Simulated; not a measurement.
# What each rung costs, and what it gives

Saddle point of CH₈O₂Si, closed shell (SiH₄O₂ ([OH][SiH2][OH]) + CH₄ → CH₆OSi ([CH3][SiH2][OH]) + H₂O; bonds formed: Si1–C7, O2–H6; bonds broken: Si1–O2, H6–C7), PBE0-D4/def2-TZVP structure:

Si1  (0.435, -0.406, -0.543)
O2  (0.751, 1.180, 0.452)
H3  (-0.587, -0.834, -1.530)
H4  (1.114, -1.446, 0.263)
O5  (1.525, 0.080, -1.723)
H6  (-0.231, 0.774, 0.793)
C7  (-1.275, -0.306, 0.810)
H8  (0.703, 1.986, -0.075)
H9  (2.400, 0.327, -1.417)
H10  (-1.318, -1.398, 0.814)
H11  (-2.159, 0.062, 0.285)
H12  (-1.358, -0.018, 1.869)
(Å)

Barriers are electronic and count from the start structure reached by relaxing down the imaginary mode.

Basis: as named in each row; cores frozen in the correlated methods. B3LYP uses VWN-RPA correlation. Extrapolation: Hartree–Fock as exp(−7.88 √X), correlation as X^−2.97.

Times are rough, for one single point on 4 threads of a shared host (Intel Xeon).

The estimate by CCSD(T) at an estimated basis limit (MP2 extrapolated from triple and quadruple zeta, plus CCSD(T) − MP2 in triple zeta) is 298.2 kJ/mol.

```
      method       basis  time (s)  barrier (kJ/mol)  method less estimate
          HF      STO-3G   under 1             387.1                  88.9
      PBE-D4      STO-3G         1             195.3                -102.9
       SPW92    def2-SVP         1             199.9                 -98.3
    B3LYP-D4       6-31G         2             265.4                 -32.8
      PBE-D4    def2-SVP         2             240.1                 -58.1
     PBE0-D4    def2-SVP         2             261.1                 -37.1
       SPW92  def2-TZVPP         2             216.2                 -82.0
      PBE-D4  def2-TZVPP         3             256.1                 -42.1
     BLYP-D4  def2-TZVPP         3             286.2                 -12.0
   r2SCAN-D4  def2-TZVPP         4             277.0                 -21.2
     PBE0-D4  def2-TZVPP         5             275.1                 -23.2
    B3LYP-D4  def2-TZVPP         5             299.1                   0.9
     wB97M-V    def2-SVP         6             270.6                 -27.6
    BHLYP-D4  def2-TZVPP         6             322.4                  24.2
CAM-B3LYP-D4  def2-TZVPP         6             302.0                   3.7
     CCSD(T)    def2-SVP         7             304.5                   6.3
  r2SCAN0-D4  def2-TZVPP         8             288.2                 -10.0
      B97M-V  def2-TZVPP         9             298.4                   0.2
      B2PLYP  def2-TZVPP        11             304.8                   6.5
    PBE-QIDH  def2-TZVPP        12             290.3                  -8.0
  RPA on PBE  def2-TZVPP        12             298.9                   0.7
     wB97X-V  def2-TZVPP        13             295.1                  -3.1
     wB97M-V  def2-TZVPP        13             287.9                 -10.3
         MP2  def2-QZVPP        47             293.2                  -5.0
     CCSD(T)  def2-TZVPP       150             299.3                   1.1
```

All methods are single points on the PBE0-D4 structures.

T1 diagnostic: at most 0.012.

Labels in which every atom is bracketed show which atoms are joined, not bond orders.
